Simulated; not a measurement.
Results of a calculation; reference values are marked as such.
Species: the plutonium ion Pu44+. Configuration: [Kr] 4d10 4f4. Code: a radial shooting solver on a logarithmic mesh with Libxc functionals. Model: scalar-relativistic Kohn-Sham, PBE, spin-polarised, spherical densities, finite nucleus; open shells are filled with parallel spins first (spin-orbit coupling, left out, can overturn this in heavy ions); Fermi nuclear charge, rms radius 5.8948 fm. Some entries of the table are withheld. Estimate them.

| orbital | occ. | eigenvalue (hartree) | <1/r> (bohr^-1) | <r> (bohr) |
|---|---|---|---|---|
| 1s down | 1 | -4559.699 | 127.4 | 0.01322 |
| 1s up | 1 | -4559.698 | 127.4 | 0.01322 |
| 2s up | 1 | -916.1922 | 30.06 | 0.05549 |
| 2s down | 1 | -916.1826 | 30.06 | 0.05549 |
| 2p up | 3 | -768.1353 | 24.83 | 0.05199 |
| 2p down | 3 | -768.1264 | 24.83 | 0.05199 |
| 3s up | 1 | -284.0476 | 11.12 | 0.1426 |
| 3s down | 1 | -283.7907 | 11.13 | 0.1425 |
| 3p up | 3 | -242.9990 | 9.656 | 0.1470 |
| 3p down | 3 | -242.7246 | 9.665 | 0.1469 |
| 3d up | 5 | -208.7766 | 8.930 | 0.1337 |
| 3d down | 5 | -208.5650 | 8.938 | 0.1335 |
| 4s up | 1 | -118.5926 | (1) | 0.2958 |
| 4s down | 1 | -118.2389 | (2) | 0.2961 |
| 4p up | 3 | -104.2730 | 4.549 | 0.3139 |
| 4p down | 3 | -103.9494 | 4.540 | 0.3143 |
| 4d up | 5 | -90.88021 | 4.194 | 0.3162 |
| 4d down | 5 | -90.55557 | 4.184 | 0.3167 |
| 4f up | 4 | (3) | 3.922 | 0.2945 |
| 4f down | 0 | (4) | 3.916 | 0.2951 |

Answer. 
(1) 4s up <1/r> (bohr^-1): 5.115
(2) 4s down <1/r> (bohr^-1): 5.106
(3) 4f up eigenvalue (hartree): -78.08016
(4) 4f down eigenvalue (hartree): -77.68636

The run behind this needed 0.18 s of wall time on one thread (processor not recorded).
